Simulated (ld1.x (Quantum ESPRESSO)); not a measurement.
Configuration tests for Mg (TM)

| Property | Result |
| --- | --- |
| Element | Mg (Z = 12) |
| Generator | ld1.x (Quantum ESPRESSO) 7.5 |
| Type | norm-conserving Troullier–Martins (Kleinman–Bylander form) |
| Functional | PBE |
| Relativity | scalar-relativistic |
| Frozen core | [He] |
| Valence charge | 10 |
| Reference configuration | 2s2 2p6 3s2 3p0 |
| Partial waves | 2s (bound): rc 0.75 bohr; 3d channel at 0.2 Ry: rc 0.85 bohr; 2p (bound): rc 0.75 bohr |
| Local potential | the p channel |
| Core correction | Bessel-smoothed model core, default radius (core density twice the valence density) |

Occupied shells without a wave of their own: 3s. They enter only through the test configuration that unscreens the potential, and ld1.x also counts them in the model core charge.

Energies are relative to the spin-unpolarised reference configuration 2s2 2p6 3s2 3p0; without spin polarisation the order of configurations can differ from experiment.

ld1.x takes every shell without a wave as core, so the model core holds the 3s electrons as well and exchange and correlation see them twice. This cancels in the reference configuration, but the file is broken for other ones, and its errors say nothing about a proper core correction.

| valence configuration | charge | ΔE all-electron (eV) | error AE − PS (meV) |
| --- | --- | --- | --- |
| 2s2 2p6 3s1 3p0 | +1 | 7.960 | -178 |
| 2s2 2p6 3s0 3p0 | +2 | 22.986 | -919 |
| 2s2 2p6 3s1.5 3p0 | +0.5 | 3.144 | -39 |
| 2s2 2p6 3s0 3p1 | +1 | 12.328 | -185 |
| 2s2 2p6 3s1 3p1 | 0 | 3.491 | -36 |
| 2s2 2p5 3s2 3p0 | +1 | 58.542 | -66 |
| 2s1 2p6 3s2 3p0 | +1 | 91.471 | -125 |

The run behind this took 1.3 s (wall time) on one thread (processor not recorded).
